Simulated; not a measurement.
`OCC[SiH2]Cl` + `OCCO` → `OCCOCCO` + `[SiH3]Cl`  (substitution at a C–Si bond)

Calculated with an electronic-structure code (gas phase, PBE0-D4/def2-TZVP geometries, no zero-point term in ΔE). CBS: MP2 limit from def2 TZ/QZ plus the TZ coupled-cluster correction, frozen cores. This one scheme is used for every species. DFT in def2-TZVPP. B3LYP here is the variant with VWN-RPA as its local correlation; programs differ in this. One conformer a species, not always the lowest.

(1) Is it downhill or uphill in electronic energy at CCSD(T)/CBS, and by how much? (Estimate.)

(2) What do these levels give: r2SCAN-D4, PBE0-D4, B3LYP-D4, ωB97X-V, PBE, r2SCAN, PBE0, B3LYP, HF/def2-TZVPP, CCSD(T)/def2-TZVPP, HF/CBS(def2), MP2/CBS(def2)? (Estimate.)

Largest T1 diagnostic among the species: 0.010.

Answers

(1) Computed: Uphill: ΔE = +73.1 kJ/mol.

(2) Computed: r2SCAN-D4 73.0, PBE0-D4 74.6, B3LYP-D4 68.3, ωB97X-V 66.5, PBE 73.1, r2SCAN 72.9, PBE0 72.7, B3LYP 64.2, HF/def2-TZVPP 51.8, CCSD(T)/def2-TZVPP 68.9, HF/CBS(def2) 51.5, MP2/CBS(def2) 79.9 kJ/mol.

In def2-TZVPP, CCSD(T) changes the Hartree–Fock value by +17.1 kJ/mol (the triples alone add +1.7 kJ/mol) and MP2 changes it by +23.9 kJ/mol. The D4 term adds +4.1 kJ/mol with B3LYP and +1.9 kJ/mol with PBE0; it sums over pairs of atoms, weighted by their polarisabilities, and B3LYP, whose exchange is more repulsive, gets the larger term.

Wall-clock times of runs on species here (5 to 17 atoms): PBE0-D4/def2-TZVPP single point (4 runs), 1.1 to 13 s each on 2 to 4 threads, plus one NVIDIA H100 GPU for one of the runs; PBE0-D4/def2-TZVP vibrational analysis (2 runs), 13 s to 3.6 min each on 2 to 4 threads. They ran on AMD EPYC 7R13 or Arm Neoverse V1 (where recorded). Some hosts and some GPUs were shared with other jobs. The program was a development build.
